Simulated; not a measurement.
A set of 12 reactions (substitution), with CCSD(T)/CBS values in kJ/mol:

```json
{"reaction": "`C[SiH]([SiH3])[SiH3]` + `O[Si]1(Cl)CO1` → `CO[Si]1(Cl)CO1` + `[SiH3][SiH2][SiH3]`", "ΔE": "93.0"}
{"reaction": "`C/C(Br)=C\\F` + `BN` → `BN/C(C)=C\\F` + HBr", "ΔE": "-13.8"}
{"reaction": "`CO[SiH2][O][GeH3]` + `O[Si]F` → `CO[Si]F` + `O[SiH2][O][GeH3]`", "ΔE": "-6.0"}
{"reaction": "`N#CC(O)S` + `OCF` → `N#COCF` + `OCS`", "ΔE": "82.1"}
{"reaction": "`[CH3][GeH3]` + `BNCC` → `BN(C)CC` + GeH₄", "ΔE": "57.9"}
{"reaction": "`COC(C)(F)F` + HCl → `COC(C)(F)Cl` + H–F", "ΔE": "25.3"}
{"reaction": "`N[SiH2]CBS` + `BO` → `BOCBS` + `N[SiH3]`", "ΔE": "116.3"}
{"reaction": "`OCCCF` + `C=C(O)S` → `C=C(O)SCF` + `CCO`", "ΔE": "2.8"}
{"reaction": "`N=CC[SiH3]` + `O[SiH2]S` → `O[SiH2]SC[SiH3]` + `C=N`", "ΔE": "41.8"}
{"reaction": "`N=CC[SiH3]` + `NBO` → `N=COBN` + `C[SiH3]`", "ΔE": "-7.0"}
{"reaction": "`C/C(F)=C(/C)F` + `S[CH2][ZnH]` → `CS[CH2][ZnH]` + `C/C(F)=C\\F`", "ΔE": "27.7"}
{"reaction": "`O=C[SiH2]BO` + `COCCO` → `COCCOC=O` + `OB[SiH3]`", "ΔE": "-34.7"}
```

Gas-phase electronic energies from the program, PBE0-D4/def2-TZVP geometries. CCSD(T)/CBS is the MP2 limit (def2-TZVPP, def2-QZVPP) plus CCSD(T) − MP2 in def2-TZVPP, frozen cores. This one scheme is used for every species. Double bonds are as drawn, so ΔE can hold a change between cis and trans. Functionals use def2-TZVPP. B3LYP here is the variant with VWN-RPA as its local correlation; programs differ in this. For Br, Ge outer-core shells are correlated without core-valence functions, which leaves a few kJ/mol of doubt a bond. Scalar relativity is left out up to krypton. Each species was taken in one conformer, which may not be the lowest.

(1) Give the mean, mean absolute and largest difference (level minus CCSD(T)/CBS, kJ/mol) for: PBE-D4, r2SCAN-D4, ωB97M-V, B2PLYP, r2SCAN, PBE0, B3LYP, HF/def2-TZVPP, MP2/def2-TZVPP, CCSD/def2-TZVPP, HF/def2-QZVPP, MP2/def2-QZVPP, SCS-MP2/def2-QZVPP, CCSD/CBS(def2). (An estimate is asked.)

The largest T1 diagnostic in the set is 0.017, for `O=C[SiH2]BO` (customary mark 0.02).

CCSD(T)/CBS is a level of theory with its own doubt, and the functionals carry their triple-zeta basis error, so these figures describe this set and don't rank the functionals.

Answers

(1) The program gave:
```
             level  mean  mean absolute  largest
            PBE-D4  -3.4            4.4    -10.2
         r2SCAN-D4  -2.0            5.6    -14.0
           ωB97M-V  -0.6            3.2     10.8
            B2PLYP  -1.3            5.0     10.1
            r2SCAN  -1.8            5.8    -13.2
              PBE0  -1.0            4.8     10.8
             B3LYP  -2.2            7.3    -16.5
     HF/def2-TZVPP  -1.0           12.6     34.1
    MP2/def2-TZVPP   1.2            3.2     -7.5
   CCSD/def2-TZVPP   0.8            3.8     12.5
     HF/def2-QZVPP  -1.3           12.6     33.7
    MP2/def2-QZVPP   1.1            3.7      8.5
SCS-MP2/def2-QZVPP   0.1            1.5      5.6
    CCSD/CBS(def2)   0.8            1.7      4.7
```

Wall times of runs on species here (2 to 15 atoms): PBE-D4/def2-TZVPP single point (47 runs), 0.2 to 12 s each on 2 to 4 threads, plus one NVIDIA H100 GPU for 2 of the runs; r2SCAN-D4/def2-TZVPP single point (47 runs), 0.5 to 12 s each on 2 to 4 threads, plus one NVIDIA H100 GPU for 2 of the runs; wB97M-V/def2-TZVPP single point (47 runs), 0.55 to 34 s each on 2 to 4 threads, plus one NVIDIA H100 GPU for 2 of the runs; CCSD(T)/def2-QZVPP single point (11 runs), 0.75 to 49 s each on 2 to 4 threads, plus one NVIDIA H100 GPU for 3 of the runs; PBE0-D4/def2-TZVP relaxation (47 runs), 0.65 to 70 s each on 2 to 4 threads, plus one NVIDIA H100 GPU for 3 of the runs; PBE0-D4/def2-TZVP vibrational analysis (34 runs), 1.2 s to 17 min each on 2 to 4 threads. They ran on various AMD EPYC, Arm Neoverse and Intel Xeon processors (where recorded). Some hosts and some GPUs were shared with other jobs. The program was a development build.
